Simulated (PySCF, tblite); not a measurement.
Isomers of C6H7N3, one GFN2-xTB conformer each. Single-point energies are computed at PBE0/pcSseg-1 (PySCF, gas phase, no added dispersion term), electronic only.

| SMILES | GFN2-xTB relative energy (kJ/mol) |
| --- | --- |
| C=Cc1nnncc1C | 82.3 |
| C#CCn1nncc1C | 84.2 |
| c1cnc(C2CC2)nn1 | 17.8 |
| C=Cc1nncn1C=C | 7.0 |
| C=Cc1ncc(C)nn1 | 22.0 |
| C#Cc1c(C)nnn1C | 63.5 |
| C#Cc1nc(C)n(C)n1 | 0.0 |
| c1ncc(C2CC2)nn1 | 21.1 |
| C#Cc1cnn(CC)n1 | 65.1 |
| C=Cc1nncnc1C | 22.8 |

Conformers: `[CH2:1]=[CH:2][c:3]1[n:4][n:5][n:6][cH:7][c:8]1[CH3:9]` with C1–C2–C3–N4 0°; `[CH:1]#[C:2][CH2:3][n:4]1[n:5][n:6][cH:7][c:8]1[CH3:9]` with C2–C3–N4–N5 113°; `[cH:1]1[cH:2][n:3][c:4]([CH:5]2[CH2:6][CH2:7]2)[n:8][n:9]1` with N3–C4–C5–C6 -33°; `[CH2:1]=[CH:2][c:3]1[n:4][n:5][cH:6][n:7]1[CH:8]=[CH2:9]` with C1–C2–C3–N4 0°, C6–N7–C8–C9 0°; `[CH2:1]=[CH:2][c:3]1[n:4][cH:5][c:6]([CH3:7])[n:8][n:9]1` with C1–C2–C3–N4 0°; `[cH:1]1[n:2][cH:3][c:4]([CH:5]2[CH2:6][CH2:7]2)[n:8][n:9]1` with C3–C4–C5–C6 -146°; `[CH:1]#[C:2][c:3]1[cH:4][n:5][n:6]([CH2:7][CH3:8])[n:9]1` with N5–N6–C7–C8 89°; `[CH2:1]=[CH:2][c:3]1[n:4][n:5][cH:6][n:7][c:8]1[CH3:9]` with C1–C2–C3–N4 0°.

Question: What does PBE0/pcSseg-1 give for the same structures?

Answer: 
```csv
SMILES,PBE0/pcSseg-1 E (Eh),PBE0/pcSseg-1 (kJ/mol),GFN2-xTB (kJ/mol),point group
C=Cc1ncc(C)nn1,-396.53474,0.0,22.0,Cs
C=Cc1nncnc1C,-396.53264,5.5,22.8,Cs
C=Cc1nncn1C=C,-396.52523,25.0,7.0,Cs
c1cnc(C2CC2)nn1,-396.52442,27.1,17.8,Cs
c1ncc(C2CC2)nn1,-396.52292,31.0,21.1,Cs
C#Cc1nc(C)n(C)n1,-396.52174,34.1,0.0,Cs
C=Cc1nnncc1C,-396.50450,79.4,82.3,Cs
C#Cc1cnn(CC)n1,-396.49932,93.0,65.1,C1
C#Cc1c(C)nnn1C,-396.49767,97.3,63.5,–
C#CCn1nncc1C,-396.48394,133.4,84.2,C1
```

GFN2-xTB puts C#Cc1nc(C)n(C)n1 lowest instead; measured from each level's own lowest isomer, the values differ by up to 49.2 kJ/mol (C#CCn1nncc1C: 84.2 against 133.4). As drawn, the lowest has a C=C bond outside aromatic rings, which the highest lacks; the highest has a C≡C bond, which the lowest lacks. Neighbours about 10 kJ/mol apart or less (C=Cc1ncc(C)nn1 and C=Cc1nncnc1C; C=Cc1nncn1C=C and c1cnc(C2CC2)nn1; c1cnc(C2CC2)nn1 and c1ncc(C2CC2)nn1; c1ncc(C2CC2)nn1 and C#Cc1nc(C)n(C)n1; others) can change places with a better method, another conformer or zero-point energy.

Question: Which frontier levels, dipoles and rotational constants go with these structures?

Answer: 
```json
{"SMILES": "C=Cc1ncc(C)nn1", "HOMO (eV, PBE0/pcSseg-1)": "-6.68", "LUMO (eV)": "-1.96", "dipole (D)": "2.80", "A, B, C (MHz)": "5406, 1087, 909.8"}
{"SMILES": "C=Cc1nncnc1C", "HOMO (eV, PBE0/pcSseg-1)": "-6.71", "LUMO (eV)": "-2.09", "dipole (D)": "3.26", "A, B, C (MHz)": "2622, 1687, 1033"}
{"SMILES": "C=Cc1nncn1C=C", "HOMO (eV, PBE0/pcSseg-1)": "-6.98", "LUMO (eV)": "-1.54", "dipole (D)": "5.09", "A, B, C (MHz)": "2833, 1441, 955.4"}
{"SMILES": "c1cnc(C2CC2)nn1", "HOMO (eV, PBE0/pcSseg-1)": "-6.72", "LUMO (eV)": "-1.94", "dipole (D)": "2.56", "A, B, C (MHz)": "4587, 1222, 1043"}
{"SMILES": "c1ncc(C2CC2)nn1", "HOMO (eV, PBE0/pcSseg-1)": "-6.78", "LUMO (eV)": "-1.96", "dipole (D)": "2.93", "A, B, C (MHz)": "4584, 1204, 1030"}
{"SMILES": "C#Cc1nc(C)n(C)n1", "HOMO (eV, PBE0/pcSseg-1)": "-6.92", "LUMO (eV)": "-0.36", "dipole (D)": "4.09", "A, B, C (MHz)": "3960, 1150, 901.4"}
{"SMILES": "C=Cc1nnncc1C", "HOMO (eV, PBE0/pcSseg-1)": "-6.89", "LUMO (eV)": "-2.16", "dipole (D)": "5.62", "A, B, C (MHz)": "2574, 1683, 1024"}
{"SMILES": "C#Cc1cnn(CC)n1", "HOMO (eV, PBE0/pcSseg-1)": "-7.12", "LUMO (eV)": "-0.61", "dipole (D)": "1.11", "A, B, C (MHz)": "4774, 973.5, 865.6"}
{"SMILES": "C#Cc1c(C)nnn1C", "HOMO (eV, PBE0/pcSseg-1)": "-6.97", "LUMO (eV)": "-0.99", "dipole (D)": "4.05", "A, B, C (MHz)": "2101, 1922, 1016"}
{"SMILES": "C#CCn1nncc1C", "HOMO (eV, PBE0/pcSseg-1)": "-7.30", "LUMO (eV)": "-0.03", "dipole (D)": "4.96", "A, B, C (MHz)": "3028, 1358, 1077"}
```

Question: What happens when harmonic zero-point energies from GFN2-xTB frequencies are added?

Answer: 
| SMILES | ZPE (kJ/mol) | electronic (kJ/mol) | with ZPE (kJ/mol) |
| --- | --- | --- | --- |
| C=Cc1ncc(C)nn1 | 316.1 | 0.0 | 0.0 |
| C=Cc1nncnc1C | 316.9 | 5.5 | 6.4 |
| C=Cc1nncn1C=C | 318.0 | 25.0 | 26.9 |
| c1cnc(C2CC2)nn1 | 322.4 | 27.1 | 33.4 |
| c1ncc(C2CC2)nn1 | 322.5 | 31.0 | 37.5 |
| C#Cc1nc(C)n(C)n1 | 317.3 | 34.1 | 35.3 |
| C=Cc1nnncc1C | 316.5 | 79.4 | 79.9 |
| C#Cc1cnn(CC)n1 | 319.8 | 93.0 | 96.7 |
| C#Cc1c(C)nnn1C | 315.8 | 97.3 | 97.1 |
| C#CCn1nncc1C | 318.0 | 133.4 | 135.3 |

The zero-point energies span 6.7 kJ/mol. The lowest isomer stays, but the order above it changes.

Wall-clock times with 16 atoms in the input, where recorded: PBE0/pcSseg-1 NMR shielding in PySCF (10 runs), 22 s to 1.8 min each. They ran on one thread of Arm Neoverse V2 (where recorded). Some hosts were shared, so the times are rough.
